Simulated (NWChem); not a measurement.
System: GaPH6O; SMILES of its parts P.[OH][GaH2]

Excerpt of the output:

```
             Northwest Computational Chemistry Package (NWChem) 7.3.0
             --------------------------------------------------------

 C1  symmetry detected

                             Geometry "geometry" -> ""
                             -------------------------

 Output coordinates in angstroms (scale by  1.889725989 to convert to a.u.)

  No.       Tag          Charge          X              Y              Z
 ---- ---------------- ---------- -------------- -------------- --------------
    1 Ga                  31.0000    -0.39302046     0.76093840    -0.00426832
    2 H                    1.0000    -1.11001257     0.94202039     1.38701136
    3 H                    1.0000    -1.08717664     0.85035711    -1.40786961
    4 O                    8.0000     1.39729927     1.06204762    -0.06709870
    5 H                    1.0000     1.77080987     1.29373952     0.78843035
    6 P                   15.0000     0.04010479    -1.84449665    -0.00105999
    7 H                    1.0000     0.87043459    -2.33322124     1.04082629
    8 H                    1.0000     0.84697612    -2.24947880    -1.09411609
    9 H                    1.0000    -0.88736296    -2.92143851    -0.02927498

 Effective nuclear repulsion energy (a.u.)     263.7296814660

                                 NWChem DFT Module
                                 -----------------

 Summary of "ao basis" -> "ao basis" (spherical)
 ------------------------------------------------------------------------------
       Tag                 Description            Shells   Functions and Types
 ---------------- ------------------------------  ------  ---------------------
 Ga                         def2-svp                12       32   5s4p3d
 H                          def2-svp                 3        5   2s1p
 O                          def2-svp                 6       14   3s2p1d
 P                          def2-svp                 8       18   4s3p1d

            General Information
            -------------------
          SCF calculation type: DFT
          Wavefunction type:  closed shell.
          No. of atoms     :     9
          No. of electrons :    60
           Alpha electrons :    30
            Beta electrons :    30
          Charge           :     0
          Spin multiplicity:     1
          Use of symmetry is: off; symmetry adaption is: off
          Maximum number of iterations: 150
          AO basis - number of functions:    94
                     number of shells:    44
          Convergence on energy requested:  1.00D-06
          Convergence on density requested:  1.00D-05
          Convergence on gradient requested:  5.00D-04

              XC Information
              --------------
                         PBE0 Method XC Functional
                     Hartree-Fock (Exact) Exchange  0.250
          PerdewBurkeErnzerhof Exchange Functional  0.750
            Perdew 1991 LDA Correlation Functional  1.000 local
           PerdewBurkeErnz. Correlation Functional  1.000 non-local

             Grid Information
             ----------------
          Grid used for XC integration:  medium
          Radial quadrature: Mura-Knowles
          Angular quadrature: Lebedev.
          Tag              B.-S. Rad. Rad. Pts. Rad. Cut. Ang. Pts.
          ---              ---------- --------- --------- ---------
          Ga                  1.30      112          10.0       590
          H                   0.35       45          12.0       434
          O                   0.60       49          12.0       434
          P                   1.00       88          10.0       590
          Grid pruning is: on
          Number of quadrature shells:   519
          Spatial weights used:  Erf1

      Superposition of Atomic Density Guess
      -------------------------------------

 Sum of atomic energies:       -2341.20034930

      Non-variational initial energy
      ------------------------------

 Total energy =   -2341.874228
 1-e energy   =   -3787.578287
 2-e energy   =    1181.974378
 HOMO         =      -0.324521
 LUMO         =       0.033561

   convergence    iter        energy       DeltaE   RMS-Dens  Diis-err
 ---------------- ----- ----------------- --------- --------- ---------
 d= 0,ls=0.0,diis     1  -2344.0603704315 -2.61D+03  1.91D-02  7.44D-01
 d= 0,ls=0.0,diis     2  -2343.8831006465  1.77D-01  1.32D-02  2.51D+00
 d= 0,ls=0.0,diis     3  -2344.1529315756 -2.70D-01  1.46D-03  2.75D-02
 d= 0,ls=0.0,diis     4  -2344.1553402079 -2.41D-03  4.10D-04  5.50D-03
 d= 0,ls=0.0,diis     5  -2344.1556858891 -3.46D-04  1.06D-04  3.73D-04
  Resetting Diis
 d= 0,ls=0.0,diis     6  -2344.1557078148 -2.19D-05  3.56D-05  5.96D-06
 d= 0,ls=0.0,diis     7  -2344.1557087325 -9.18D-07  1.33D-05  3.87D-07
 d= 0,ls=0.0,diis     8  -2344.1557087528 -2.03D-08  5.92D-06  3.09D-07

         Total DFT energy =    -2344.155708752779
      One electron energy =    -3789.864205223618
           Coulomb energy =     1290.632586744807
    Exchange-Corr. energy =     -108.653771739971
 Nuclear repulsion energy =      263.729681466003

 Numeric. integr. density =       60.000030492320

                       DFT Final Molecular Orbital Analysis
                       ------------------------------------

 Vector   28  Occ=2.000000D+00  E=-3.129255D-01
              MO Center=  2.2D-01,  9.1D-01, -5.0D-01, r^2= 2.8D+00
   Bfn.  Coefficient  Atom+Function         Bfn.  Coefficient  Atom+Function
  ----- ------------  ---------------      ----- ------------  ---------------
    46      0.320235  4 O  px                38      0.297216  3 H  s
    49      0.225727  4 O  px                48     -0.205650  4 O  pz
    14     -0.185292  1 Ga pz                12     -0.180771  1 Ga px
    47      0.179510  4 O  py                17     -0.172574  1 Ga pz
    51     -0.158270  4 O  pz                39      0.133377  3 H  s

 Vector   29  Occ=2.000000D+00  E=-2.832419D-01
              MO Center= -7.4D-02,  8.6D-01,  3.8D-01, r^2= 3.3D+00
   Bfn.  Coefficient  Atom+Function         Bfn.  Coefficient  Atom+Function
  ----- ------------  ---------------      ----- ------------  ---------------
    33      0.322284  2 H  s                 34      0.268193  2 H  s
    46      0.267799  4 O  px                48     -0.215043  4 O  pz
    49      0.210019  4 O  px                14      0.202114  1 Ga pz
    39     -0.159590  3 H  s                 38     -0.154241  3 H  s
    51     -0.150634  4 O  pz                47     -0.145545  4 O  py

 Vector   30  Occ=2.000000D+00  E=-2.736576D-01
              MO Center=  7.6D-01,  5.6D-01, -1.8D-01, r^2= 3.1D+00
   Bfn.  Coefficient  Atom+Function         Bfn.  Coefficient  Atom+Function
  ----- ------------  ---------------      ----- ------------  ---------------
    47      0.492800  4 O  py                50      0.386774  4 O  py
    73      0.197209  6 P  py                65      0.192579  6 P  s
    64      0.179092  6 P  s                 38     -0.172046  3 H  s
    70      0.156802  6 P  py                48     -0.152844  4 O  pz
    39     -0.148697  3 H  s                 72     -0.120383  6 P  px

 Vector   31  Occ=0.000000D+00  E= 4.544492D-03
              MO Center= -4.9D-02, -1.1D+00,  6.0D-02, r^2= 5.3D+00
   Bfn.  Coefficient  Atom+Function         Bfn.  Coefficient  Atom+Function
  ----- ------------  ---------------      ----- ------------  ---------------
    72      0.767837  6 P  px                91      0.732568  9 H  s
    81     -0.479309  7 H  s                 15      0.402076  1 Ga px
    86     -0.333117  8 H  s                 73      0.320788  6 P  py
    16      0.318965  1 Ga py                45     -0.310957  4 O  s
    90      0.248081  9 H  s                 69      0.194776  6 P  px

 Vector   32  Occ=0.000000D+00  E= 1.324356D-02
              MO Center=  4.7D-02, -1.5D+00,  2.6D-01, r^2= 5.0D+00
   Bfn.  Coefficient  Atom+Function         Bfn.  Coefficient  Atom+Function
  ----- ------------  ---------------      ----- ------------  ---------------
    81     -0.989943  7 H  s                 65      0.930722  6 P  s
    74      0.836526  6 P  pz                91     -0.551248  9 H  s
    16      0.435606  1 Ga py                86      0.350834  8 H  s
    80     -0.218370  7 H  s                 64      0.215912  6 P  s
    71      0.201910  6 P  pz                73     -0.187481  6 P  py

 Vector   33  Occ=0.000000D+00  E= 1.616211D-02
              MO Center= -3.6D-02, -1.2D+00, -2.9D-01, r^2= 6.1D+00
   Bfn.  Coefficient  Atom+Function         Bfn.  Coefficient  Atom+Function
  ----- ------------  ---------------      ----- ------------  ---------------
    65      1.300190  6 P  s                 86     -1.007865  8 H  s
    74     -0.653864  6 P  pz                16      0.624881  1 Ga py
    91     -0.611059  9 H  s                  5     -0.338010  1 Ga s
    64      0.297124  6 P  s                 13      0.210048  1 Ga py
    63      0.207708  6 P  s                 85     -0.207458  8 H  s

     Multipole analysis of the density
     ---------------------------------

     L   x y z        total         alpha         beta         nuclear
     -   - - -        -----         -----         ----         -------
     0   0 0 0     -0.000000    -30.000000    -30.000000     60.000000

     1   1 0 0      0.035279      0.017640      0.017640     -0.000000
     1   0 1 0     -1.398627     -0.699313     -0.699313     -0.000000
     1   0 0 1      0.507308      0.253654      0.253654     -0.000000

     2   2 0 0    -29.968176    -65.415358    -65.415358    100.862541
     2   1 1 0     -0.160652     -0.916711     -0.916711      1.672770
     2   1 0 1      2.212715     -0.132323     -0.132323      2.477361
     2   0 2 0    -23.828353   -191.054966   -191.054966    358.281578
     2   0 1 1      1.437785     -0.363511     -0.363511      2.164807
     2   0 0 2    -29.062027    -26.753670    -26.753670     24.445312

[...]
```

Level: PBE0/def2-SVP, vertical spin-unrestricted ions. Geometry: optimised at PBE0/def2-SVP.

**Question.** Write an input that gives this output.

**Answer.** Several could match; the one computed here: the input that was run:
```
start job
memory heap 200 mb stack 900 mb global 1100 mb
geometry units angstroms noautoz
  Ga    -0.422964     0.802207    -0.151739
  H     -1.197391     0.919041     1.215426
  H     -1.063098     0.930751    -1.577800
  O      1.362261     1.137537    -0.132126
  H      1.697337     1.344250     0.745436
  P      0.060185    -1.793379    -0.225223
  H      0.858309    -2.305132     0.830681
  H      0.917045    -2.143289    -1.299084
  H     -0.844385    -2.885039    -0.329280
end
basis spherical
  Ga library def2-svp
  H library def2-svp
  O library def2-svp
  P library def2-svp
end
dft
  xc pbe0
  iterations 150
  vectors input atomic output neutral.movecs
end
task dft energy
charge 1
dft
  odft
  mult 2
  vectors input atomic output cation.movecs
end
task dft energy
```
